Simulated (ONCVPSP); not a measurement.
**What the settings do to the ONCV potential of Pu**

Base potential:

```
Element                 : plutonium
Generator               : ONCVPSP 4.0.1
Type                    : optimised norm-conserving Vanderbilt (ONCV)
Functional              : PBEsol
Relativity              : scalar-relativistic
Frozen core             : [Xe] 4f14 5d10
Valence charge          : 16
Reference configuration : 5f5.5 6s2 6p6 6d0.5 7s2
Partial waves           : 6s+7s: rc 2.55 bohr, ncon 5, nbas 8, qcut 4.9 1/bohr, 2 projectors; 6p: rc 1.80 bohr, ncon 4, nbas 8, qcut 4.9 1/bohr, 3 projectors, debl 3.8 Ha; 6d: rc 3.10 bohr, ncon 4, nbas 8, qcut 3.1 1/bohr, 2 projectors, debl 1.5 Ha; 5f: rc 1.85 bohr, ncon 3, nbas 8, qcut 8.3 1/bohr, 3 projectors, debl 3.4 Ha
Local potential         : polynomial inside 1.55 bohr (lpopt 5, dvloc0 1 Ha)
Core correction         : none
```

Cutoffs, loose and tight: the cutoffs (Ha) at which the residual kinetic energy of the hardest occupied pseudo-wave falls to 1 and 0.1 mHa per electron. They do not see the model core or the augmentation charge, which bear on the density cutoff. Test errors are all-electron minus pseudo excitation energies from the reference, over the configurations 5f6 6s2 6p6 6d0 7s2; 5f6 6s2 6p6 6d0 7s1; 5f6 6s2 6p6 6d0 7s0; 5f7 6s2 6p6 6d0 7s0. A dash means not determined; rows that change the core or the reference have their own tests.

| change | outcome | cutoff, loose | cutoff, tight | bound ghosts | GHOST(+) flags above zero | largest test error (meV) |
| --- | --- | --- | --- | --- | --- | --- |
| base | generated | 29 Ha | 58 Ha | none | s, p, d | +21 |
| p: qcut 3.1 | generated | 55 Ha | 65 Ha | none | s, p, d | +29 |
| p: qcut 3.7 | generated | 54 Ha | 64 Ha | none | s, p, d | +28 |
| p: qcut 3.9 | generated | 52 Ha | 64 Ha | none | s, p, d | +27 |
| p: qcut 4.5 | generated | 34 Ha | 61 Ha | none | s, p, d | +24 |
| p: qcut 5.1 | generated | 29 Ha | 56 Ha | none | s, p, d | +20 |
| p: qcut 6.2 | generated | 29 Ha | 33 Ha | none | s, p, d | -15 |
| p: qcut 6.7 | failed: ERROR pspot: first pseudo wave function has node, program will stop | – | – | – | – | – |
| p: qcut 7.3 | failed: ERROR pspot: first pseudo wave function has node, program will stop | – | – | – | – | – |

(1) What comes out with this change to the base: p: qcut 5.6?

Results:

(1) outcome: generated; cutoff, loose: 29 Ha; cutoff, tight: 33 Ha; bound ghosts: none; GHOST(+) flags above zero: s, p, d; largest test error (meV): +17.

Reading the sweep of the qcut of the p channel (base included, trends over the rows without a ghost): The loose cutoff falls from 55 Ha at 3.1 to 29 Ha at 6.2 1/bohr. The median size of the test errors (rows with all tests solved) stays near 12.7 meV. The generation fails at 6.7, 7.3 1/bohr.

Run times: 10 timed runs behind this (2 unconverged or failed) lasted 0.84 to 8.2 s of wall time each (median 8 s), on one thread (processor not recorded).
